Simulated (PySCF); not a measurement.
Species: C8H16.
Atom-mapped SMILES: `[CH3:1][C@@H:2]1[CH2:3][CH2:4][CH2:5][C@@H:6]([CH3:7])[CH2:8]1` (hydrogens: H9, H10, H11 on C1; H12 on C2; H13, H14 on C3; H15, H16 on C4; H17, H18 on C5; H19 on C6; H20, H21, H22 on C7; H23, H24 on C8)

Level: PBE0/pcSseg-1 in PySCF, non-relativistic, on one gas-phase PBE0-D3(BJ)/def2-SVP geometry that isn't relaxed in the solvent. The solvent is an IEF-PCM continuum (van der Waals radii × 1.2). Only the electrostatic response of the medium enters.

Gas phase at PBE0/pcSseg-1: HOMO -8.17 eV, LUMO 1.35 eV, dipole 0.09 D.

Q: What does the continuum do to the energy, the frontier levels and the dipole at PBE0/pcSseg-1 in dichloromethane and acetonitrile?

A: 
```tsv
solvent	ε	E(solvent) − E(gas) (kJ/mol)	polarisation term (kJ/mol)	distortion of the solute (kJ/mol)	HOMO (eV)	LUMO (eV)	dipole (D)
dichloromethane	8.93	-2.43	-2.50	0.07	-8.06	1.47	0.11
acetonitrile	35.69	-2.82	-2.91	0.09	-8.05	1.49	0.11
```

The first energy column is the sum of the next two and covers electrostatics alone. From dichloromethane to acetonitrile the lowering changes by a factor 1.16, Onsager's factor (ε − 1)/(2ε + 1) by 1.14 and ε itself by 4.0.

Cost: 3 timed runs behind this (PBE0/pcSseg-1 NMR shielding; inputs of 24 atoms) took 32 to 51 s of wall time each, on one thread (processor not recorded).
